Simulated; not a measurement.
**Molecular dynamics of Si₁₆BH₄F₃**

The input (input.yaml):

```yaml
crystal:
  lattice:
    - [7.67918, 0.0, 0.0]
    - [3.83959, 6.650365, 0.0]
    - [0.0, 0.0, 18.418765]
  atoms:
    - { symbol: H, position: [0.1666667, 0.1666667, 0.0542925] }
    - { symbol: H, position: [0.6666667, 0.1666667, 0.0542925] }
    - { symbol: H, position: [0.1666667, 0.6666667, 0.0542925] }
    - { symbol: H, position: [0.6666667, 0.6666667, 0.0542925] }
    - { symbol: Si, position: [0.1666667, 0.1666667, 0.1357311] }
    - { symbol: Si, position: [0.6666667, 0.1666667, 0.1357311] }
    - { symbol: Si, position: [0.1666667, 0.6666667, 0.1357311] }
    - { symbol: Si, position: [0.6666667, 0.6666667, 0.1357311] }
    - { symbol: Si, position: [-0.1666667, 0.3333333, 0.178283] }
    - { symbol: Si, position: [0.3333333, 0.3333333, 0.178283] }
    - { symbol: Si, position: [-0.1666667, 0.8333333, 0.178283] }
    - { symbol: Si, position: [0.3333333, 0.8333333, 0.178283] }
    - { symbol: Si, position: [-0.1666667, 0.3333333, 0.3059386] }
    - { symbol: Si, position: [0.3333333, 0.3333333, 0.3059386] }
    - { symbol: Si, position: [-0.1666667, 0.8333333, 0.3059386] }
    - { symbol: Si, position: [0.3333333, 0.8333333, 0.3059386] }
    - { symbol: Si, position: [0.0, 0.0, 0.3484905] }
    - { symbol: Si, position: [0.5, 0.0, 0.3484905] }
    - { symbol: Si, position: [0.0, 0.5, 0.3484905] }
    - { symbol: Si, position: [0.5, 0.5, 0.3484905] }
    - { symbol: B, position: [0.1608644, 0.1681587, 0.57743] }
    - { symbol: F, position: [0.0642843, 0.3651281, 0.5880985] }
    - { symbol: F, position: [0.0604796, 0.0715785, 0.5880985] }
    - { symbol: F, position: [0.3578295, 0.0677695, 0.5880985] }
basis:
  ecutwfc: 420.0
kpoints:
  mp_grid: { grid: [2, 2, 1] }
hamiltonian:
  xc: pbesol
  pseudopotentials: { kind: paw, paw: { folder: soft_1 } }
scf:
  occupations: { method: fermi_dirac, width: 0.05 }
  lower_state_search: "off"
md:
  timestep: 0.5
  n_steps: 430
  ensemble: nve
  initial_velocities: zero
  seed: 672612
  initial_site_velocities:
    - { site: 20, velocity: [0.0, 0.0, -0.005335] }
    - { site: 21, velocity: [0.0, 0.0, -0.005335] }
    - { site: 22, velocity: [0.0, 0.0, -0.005335] }
    - { site: 23, velocity: [0.0, 0.0, -0.005335] }
  constraints: [{ sites: [0, 1, 2, 3, 4, 5, 6, 7] }]
```

Run as:

```bash
$ dft run input.yaml --threads 1 --pin off --max-ram 3072MiB --backend cpu --events-out ev --progress --plain --runs-dir out
```

It starts from an unrelaxed structure (largest force component 2.84 eV/Å).

Output, in part (step lines):

```
md step     0: t =     0.00 fs  T =    48.4 K  F+E_penalty+E_count = -12555.58607127 eV  E_kin = 0.100009 eV  conserved = -12555.48606192 eV  (18 SCF iters)
md step     1: t =     0.50 fs  T =    49.0 K  F+E_penalty+E_count = -12555.58738905 eV  E_kin = 0.101326 eV  conserved = -12555.48606337 eV  (5 SCF iters)
md step     2: t =     1.00 fs  T =    50.8 K  F+E_penalty+E_count = -12555.59114036 eV  E_kin = 0.105073 eV  conserved = -12555.48606710 eV  (6 SCF iters)
md step     3: t =     1.50 fs  T =    53.8 K  F+E_penalty+E_count = -12555.59726941 eV  E_kin = 0.111197 eV  conserved = -12555.48607279 eV  (6 SCF iters)
md step     4: t =     2.00 fs  T =    57.8 K  F+E_penalty+E_count = -12555.60568546 eV  E_kin = 0.119605 eV  conserved = -12555.48608049 eV  (6 SCF iters)
md step     5: t =     2.50 fs  T =    62.9 K  F+E_penalty+E_count = -12555.61626466 eV  E_kin = 0.130175 eV  conserved = -12555.48609011 eV  (2 SCF iters)
md step     6: t =     3.00 fs  T =    69.0 K  F+E_penalty+E_count = -12555.62885239 eV  E_kin = 0.142751 eV  conserved = -12555.48610148 eV  (3 SCF iters)
md step     7: t =     3.50 fs  T =    76.0 K  F+E_penalty+E_count = -12555.64326641 eV  E_kin = 0.157152 eV  conserved = -12555.48611439 eV  (3 SCF iters)
[... lines left out ...]
```

The steps, from the saved trajectory:

```json
{"time (fs)": "0.0", "T (K)": "48", "potential energy less start (eV)": "0.000", "conserved less start (meV/atom)": "0.00"}
{"time (fs)": "7.0", "T (K)": "140", "potential energy less start (eV)": "-0.190", "conserved less start (meV/atom)": "-0.01"}
{"time (fs)": "14.0", "T (K)": "224", "potential energy less start (eV)": "-0.364", "conserved less start (meV/atom)": "-0.01"}
{"time (fs)": "21.0", "T (K)": "155", "potential energy less start (eV)": "-0.221", "conserved less start (meV/atom)": "0.00"}
{"time (fs)": "28.0", "T (K)": "153", "potential energy less start (eV)": "-0.216", "conserved less start (meV/atom)": "0.00"}
{"time (fs)": "35.0", "T (K)": "242", "potential energy less start (eV)": "-0.400", "conserved less start (meV/atom)": "-0.01"}
{"time (fs)": "42.0", "T (K)": "210", "potential energy less start (eV)": "-0.334", "conserved less start (meV/atom)": "-0.01"}
{"time (fs)": "49.0", "T (K)": "124", "potential energy less start (eV)": "-0.156", "conserved less start (meV/atom)": "0.00"}
{"time (fs)": "56.0", "T (K)": "192", "potential energy less start (eV)": "-0.298", "conserved less start (meV/atom)": "-0.01"}
{"time (fs)": "63.0", "T (K)": "264", "potential energy less start (eV)": "-0.446", "conserved less start (meV/atom)": "-0.01"}
{"time (fs)": "70.0", "T (K)": "174", "potential energy less start (eV)": "-0.261", "conserved less start (meV/atom)": "0.00"}
{"time (fs)": "77.0", "T (K)": "140", "potential energy less start (eV)": "-0.189", "conserved less start (meV/atom)": "0.00"}
{"time (fs)": "84.0", "T (K)": "251", "potential energy less start (eV)": "-0.420", "conserved less start (meV/atom)": "-0.01"}
{"time (fs)": "91.0", "T (K)": "272", "potential energy less start (eV)": "-0.462", "conserved less start (meV/atom)": "-0.01"}
{"time (fs)": "98.0", "T (K)": "172", "potential energy less start (eV)": "-0.255", "conserved less start (meV/atom)": "0.00"}
{"time (fs)": "105.0", "T (K)": "192", "potential energy less start (eV)": "-0.297", "conserved less start (meV/atom)": "-0.01"}
{"time (fs)": "112.0", "T (K)": "239", "potential energy less start (eV)": "-0.395", "conserved less start (meV/atom)": "-0.01"}
{"time (fs)": "119.0", "T (K)": "157", "potential energy less start (eV)": "-0.226", "conserved less start (meV/atom)": "-0.01"}
{"time (fs)": "126.0", "T (K)": "102", "potential energy less start (eV)": "-0.111", "conserved less start (meV/atom)": "0.00"}
{"time (fs)": "133.0", "T (K)": "213", "potential energy less start (eV)": "-0.341", "conserved less start (meV/atom)": "-0.01"}
{"time (fs)": "140.0", "T (K)": "264", "potential energy less start (eV)": "-0.446", "conserved less start (meV/atom)": "-0.01"}
{"time (fs)": "147.0", "T (K)": "184", "potential energy less start (eV)": "-0.280", "conserved less start (meV/atom)": "0.00"}
{"time (fs)": "154.0", "T (K)": "207", "potential energy less start (eV)": "-0.327", "conserved less start (meV/atom)": "0.00"}
{"time (fs)": "161.0", "T (K)": "323", "potential energy less start (eV)": "-0.569", "conserved less start (meV/atom)": "-0.01"}
{"time (fs)": "168.0", "T (K)": "318", "potential energy less start (eV)": "-0.559", "conserved less start (meV/atom)": "-0.01"}
{"time (fs)": "175.0", "T (K)": "234", "potential energy less start (eV)": "-0.383", "conserved less start (meV/atom)": "0.00"}
{"time (fs)": "182.0", "T (K)": "292", "potential energy less start (eV)": "-0.504", "conserved less start (meV/atom)": "-0.01"}
{"time (fs)": "189.0", "T (K)": "328", "potential energy less start (eV)": "-0.579", "conserved less start (meV/atom)": "-0.01"}
{"time (fs)": "196.0", "T (K)": "228", "potential energy less start (eV)": "-0.372", "conserved less start (meV/atom)": "0.00"}
{"time (fs)": "203.0", "T (K)": "172", "potential energy less start (eV)": "-0.257", "conserved less start (meV/atom)": "0.00"}
{"time (fs)": "210.0", "T (K)": "242", "potential energy less start (eV)": "-0.401", "conserved less start (meV/atom)": "-0.01"}
```

The run went to its last step. The conserved energy stayed within 0.012 meV per atom of its start (net change -0.011 meV per atom), so the integration is sound. A run of 0.21 ps of so small a system gives no equilibrium averages. Limits of this set-up: coarse k mesh, thin slab, slab without dipole correction, no dispersion correction for a molecule that may bind weakly, PAW files made for another functional.

Mean squared displacements from the first frame to the last: H 0.00 Å², Si 0.09 Å², B 1.06 Å², F 1.52 Å².

Last frame:

```xyz
24
Lattice="7.6792 0.0000 0.0000 3.8396 6.6504 0.0000 0.0000 0.0000 18.4188" Properties=species:S:1:pos:R:3
H 1.920 1.108 1.000
H 5.759 1.108 1.000
H 3.840 4.434 1.000
H 7.679 4.434 1.000
Si 1.920 1.108 2.500
Si 5.759 1.108 2.500
Si 3.840 4.434 2.500
Si 7.679 4.434 2.500
Si 0.009 2.215 3.306
Si 3.830 2.202 3.307
Si 1.916 5.543 3.280
Si 5.770 5.556 3.306
Si 0.014 2.192 5.737
Si 3.826 2.243 5.767
Si 1.974 5.531 5.642
Si 5.715 5.549 5.758
Si -0.020 0.003 6.579
Si 3.858 -0.018 6.251
Si 1.901 3.344 6.485
Si 5.774 3.321 5.288
B 1.872 1.120 9.604
F 1.893 2.438 9.609
F 0.725 0.473 9.632
F 3.009 0.447 9.561
```

Time of the run: 25 min on 1 thread of AMD EPYC 9R45 96-Core Processor (Zen 5), on a shared host, peak memory 1.2 GiB.
